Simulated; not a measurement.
Species: Mt I. Configuration: [Rn] 5f14 6d7 7s2 (a chosen configuration; the ground configuration is not known).

All-electron calculation, scalar-relativistic Kohn-Sham, r2SCAN, spin-polarised, spherical densities, finite nucleus; open shells are filled with parallel spins first (spin-orbit coupling, left out, can overturn this in heavy ions); meta-GGA in the generalised Kohn-Sham scheme; Fermi nuclear charge, rms radius 6.02 fm (estimated from 0.836 A^(1/3) + 0.57 fm). Program: a radial shooting solver on a logarithmic mesh with Libxc functionals.

Energy parts (eV):
| part | energy |
|---|---|
| total | -1186278.51 |
| kinetic | 1534498.86 |
| electron-nucleus | -3129744.25 |
| Hartree | 426582.65 |
| exchange-correlation | -17615.77 |

Orbitals (lengths in bohr, moments of r in powers of bohr):
orbital,occ.,eigenvalue (eV),<r^4>
1s up,1,-178650.0,7.408e-08
1s down,1,-178650.0,7.408e-08
2s up,1,-35923.42,9.186e-06
2s down,1,-35923.29,9.186e-06
2p up,3,-27510.26,0.00001058
2p down,3,-27510.14,0.00001058
3s up,1,-9568.126,0.0003253
3s down,1,-9568.108,0.0003253
3p up,3,-7308.790,0.0004642
3p down,3,-7308.768,0.0004641
3d up,5,-5851.301,0.0003724
3d down,5,-5851.227,0.0003724
4s up,1,-2694.471,0.006106
4s down,1,-2694.389,0.006106
4p up,3,-1961.081,0.009606
4p down,3,-1961.027,0.009605
4d up,5,-1403.533,0.01173
4d down,5,-1403.455,0.01173
4f up,7,-874.7264,0.01094
4f down,7,-874.6418,0.01094
5s up,1,-675.7496,0.09207
5s down,1,-675.4863,0.09213
5p up,3,-435.7488,0.1640
5p down,3,-435.5381,0.1641
5d up,5,-235.3645,0.2893
5d down,5,-235.1937,0.2887
5f up,7,-50.9333,0.8814
5f down,7,-50.5803,0.8549
6s up,1,-114.0258,1.807
6s down,1,-113.2580,1.759
6p up,3,-52.6188,4.824
6p down,3,-50.8710,4.655
6d up,5,-6.9892,36.88
6d down,2,-4.8363,48.99
7s up,1,-9.0461,94.55
7s down,1,-7.5037,120.8

The highest occupied level is 6d down at -4.836 eV. Spin moment in Bohr magnetons: 3. The spin density at the nucleus is 61.8 e/bohr^3 (1s 0.6, 2s -10.6, 3s 5.8, 4s 12.1, 5s -0.4, 6s -146.2, 7s 200.6). Summed over all electrons, <r^2> = 81.38 bohr^2, which gives a Langevin (diamagnetic) susceptibility term of -64.5 x 10^-6 cm^3/mol. The electron density at the nucleus is 3.074e+07 e/bohr^3 (large components only). The density falls to 0.001 e/bohr^3 at r = 4.52 bohr.

The calculation behind this took 0.34 s (wall time) on one thread (processor not recorded).
